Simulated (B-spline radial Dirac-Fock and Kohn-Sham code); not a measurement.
Ionisation of each subshell: Am¹³⁺

System: americium as Am¹³⁺, [Xe] 4f14 5d10 6s2 6p2; nuclear rms radius 5.9048 fm (A = 243).

Method: relaxed Dirac-Fock hole states (ΔSCF) with Breit and QED corrections and a finite nucleus. Computed with a radial atomic solver. Correlation and solid-state effects are left out. Energies are counted from the vacuum level.

All terms are in eV, carry their sign (relaxation lowers the binding energy) and add up to the binding energy; ⟨r⟩ is the mean radius of the orbital in the initial state.

```csv
subshell,−ε (Koopmans),relaxation,Breit,self-energy,vacuum polarisation,binding energy,⟨r⟩ (bohr)
1s,126141.1,-101.12,-537.13,-389.34,101.89,125215.4,0.013
2s,24234.6,-57.85,-67.79,-65.04,16.50,24060.4,0.054
2p1/2,23377.9,-63.96,-112.26,-6.71,2.17,23197.2,0.043
2p3/2,18879.1,-57.19,-58.42,-6.00,-0.49,18757.0,0.054
3s,6444.2,-30.12,-13.58,-15.26,3.88,6389.1,0.140
3p1/2,6054.2,-31.82,-22.89,-1.96,0.56,5998.1,0.131
3p3/2,4998.5,-28.15,-11.10,-1.59,-0.16,4957.6,0.150
3d3/2,4388.8,-31.96,-9.93,0.97,-0.18,4347.8,0.130
3d5/2,4180.2,-30.76,-6.56,0.45,-0.16,4143.2,0.135
4s,1891.3,-11.35,-3.18,-4.10,1.05,1873.8,0.303
4p1/2,1712.4,-11.57,-5.47,-0.43,0.14,1695.1,0.301
4p3/2,1428.8,-9.76,-2.27,-0.34,-0.06,1416.3,0.337
4d3/2,1144.7,-10.10,-1.71,0.31,-0.06,1133.1,0.333
4d5/2,1092.7,-9.58,-0.89,0.18,-0.06,1082.3,0.343
4f5/2,717.8,-10.52,-0.07,0.29,-0.05,707.5,0.330
4f7/2,704.1,-10.24,0.30,0.23,-0.05,694.3,0.335
5s,614.4,-2.71,-0.75,-1.04,0.27,610.2,0.624
5p1/2,539.5,-2.62,-1.26,-0.07,0.03,535.6,0.646
5p3/2,467.8,-2.05,-0.46,-0.05,-0.02,465.2,0.715
5d3/2,352.5,-1.79,-0.25,0.10,-0.02,350.5,0.775
5d5/2,341.0,-1.64,-0.08,0.07,-0.02,339.4,0.798
6s,251.9,-0.39,-0.22,-0.31,0.08,?,1.212
6p,212.8,-0.27,-0.21,-0.01,0.00,212.3,1.395
```

Q: Which binding energy belongs in the row of 6s?

A: 251.1 eV, the sum of the terms in that row (to rounding).

For the deepest level, K (1s), the Breit terms make up -0.429 % of the binding energy, QED -0.230 % and orbital relaxation -0.081 %.

Going to the tabulated ground configuration of the next ion removes an electron from P2,3 (6p), computed at 212.3 eV. NIST lists 225 ± 3 eV as the ionisation energy of this species (theoretical), +12.70 eV from the computed value. Where a p, d or f shell is open in either ion the computed value averages over both j values and all terms, while the table refers to the lowest levels; that difference holds spin-orbit splitting (largest in heavy or highly charged ions), term energies where several electrons share open shells, and correlation, and it can reach 10 % or more.
